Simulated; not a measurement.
`[CH3][AlH][CH2][GaH2]` + H₂S → `S[CH2][GaH2]` + `[CH3][AlH2]`  (substitution at a C–Al bond)

Calculated with an electronic-structure code (gas phase, PBE0-D4/def2-TZVP geometries, no zero-point term in ΔE). CBS: MP2 limit from def2 TZ/QZ plus the TZ coupled-cluster correction, frozen cores. This one scheme is used for every species. Functionals use def2-TZVPP. For Ga outer-core shells are correlated without core-valence functions, which leaves a few kJ/mol of doubt a bond. Scalar relativity is left out up to krypton. Each species was taken in one conformer, which may not be the lowest. Close contacts that the SMILES don't draw, and that count in the energies: Ga···S 2.62 Å in `S[CH2][GaH2]`.

Question: Is it downhill or uphill in electronic energy at CCSD(T)/CBS, and by how much? (An estimate is asked.)

Answer: Computed: Uphill: ΔE = +17.1 kcal/mol.

Question: What do these levels give: r2SCAN-D4, PBE0-D4, r2SCANh-D4, r2SCAN0-D4, BLYP, CCSD(T)/def2-SVP? (An estimate is asked.)

Answer: the program gave: r2SCAN-D4 16.5, PBE0-D4 16.4, r2SCANh-D4 16.7, r2SCAN0-D4 17.0, BLYP 16.6, CCSD(T)/def2-SVP 17.1 kcal/mol.

Largest T1 diagnostic among the species: 0.013.

In def2-TZVPP, CCSD(T) changes the Hartree–Fock value by −0.8 kcal/mol (the triples alone add −0.5 kcal/mol) and MP2 changes it by −0.8 kcal/mol. Leaving LDA and LC-ωPBE aside and taking each functional with its dispersion term where it has one, the values, not all of them listed here, spread over 3.0 kcal/mol, from revPBE-D4 to BHLYP-D4. LDA lies −1.0 kcal/mol from PBE without D4. From BLYP to BHLYP (50 % exact exchange), in def2-TZVPP and without D4, ΔE moves by +1.1 kcal/mol.

Wall-clock times of runs on species here (3 to 12 atoms): revPBE-D4/def2-TZVPP single point (4 runs), 0.15 to 3 s each on 2 threads; LC-wPBE/def2-TZVPP single point (2 runs), 2.7 to 4.5 s each on 2 threads; r2SCAN-D4/def2-TZVPP single point (4 runs), 0.45 to 7 s each on 2 threads; PBE0-D4/def2-TZVP vibrational analysis (4 runs), 2.9 to 93 s each on 2 threads, plus one NVIDIA H100 GPU for one of the runs. They ran on AMD EPYC 7R13 or Arm Neoverse V2 (where recorded). Some hosts and some GPUs were shared, and the program was a development build.
